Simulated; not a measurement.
`[SiH3]C1[SiH2][SiH2]1` and `CBC1[SiH2][SiH2]1` differ in one atom or group.

PBE0-D4/def2-TZVP geometries, multiplicity 1. Each molecule was computed in one conformer, which needn't be the lowest. `[SiH3]C1[SiH2][SiH2]1` holds a close contact that its SMILES doesn't draw: H···Si 1.62 Å.

| property | `[SiH3]C1[SiH2][SiH2]1` |
| --- | --- |
| LUMO energy (PBE0/def2-TZVPP) / eV | -1.23 |
| HOMO–LUMO gap (B3LYP/def2-TZVPP) / eV | 4.89 |
| HOMO–LUMO gap (ωB97M-V/def2-TZVPP) / eV | 9.09 |
| size of the dipole moment (B3LYP/def2-TZVPP) / D | 1.71 |
| LUMO energy (B3LYP/def2-TZVPP) / eV | -1.39 |
| HOMO energy (B3LYP/def2-TZVPP) / eV | -6.28 |

(1) What does the change do to each property? (An estimate is asked.)

Answers

(1) The calculation gave: 
| property | `CBC1[SiH2][SiH2]1` | shift |
| --- | --- | --- |
| LUMO energy (PBE0/def2-TZVPP) / eV | -0.45 | 0.78 |
| HOMO–LUMO gap (B3LYP/def2-TZVPP) / eV | 5.95 | 1.06 |
| HOMO–LUMO gap (ωB97M-V/def2-TZVPP) / eV | 10.12 | 1.03 |
| size of the dipole moment (B3LYP/def2-TZVPP) / D | 0.54 | -1.17 |
| LUMO energy (B3LYP/def2-TZVPP) / eV | -0.64 | 0.75 |
| HOMO energy (B3LYP/def2-TZVPP) / eV | -6.59 | -0.31 |

With PBE0 the HOMO falls by 0.32 eV and the LUMO rises by 0.78 eV, so the gap widens by about 1.10 eV. PBE moves the HOMO by -0.26 eV and ωB97M-V by -0.34 eV. The zero-point energy changes by 63.1 kJ/mol with +6 modes. Dipoles are sizes alone; their direction can turn.

Positive LUMOs are unbound, so they and the gaps depend on the basis.

B3LYP here is the variant with VWN-RPA as its local correlation; programs differ in this.

Wall-clock times of runs on species here (12 to 14 atoms): PBE0-D4/def2-TZVPP single point (2 runs), 3.4 to 3.9 s each; B97M-V/def2-TZVPP single point (2 runs), 9 to 12 s each; wB97M-V/def2-TZVPP single point (2 runs), 13 to 15 s each; PBE0-D4/def2-TZVP relaxation (2 runs), 38 to 64 s each; PBE0-D4/def2-TZVP vibrational analysis (2 runs), 2.2 to 3.6 min each. They ran on 4 threads of Arm Neoverse V2. The hosts were shared, so the times are rough. The program was a development build.
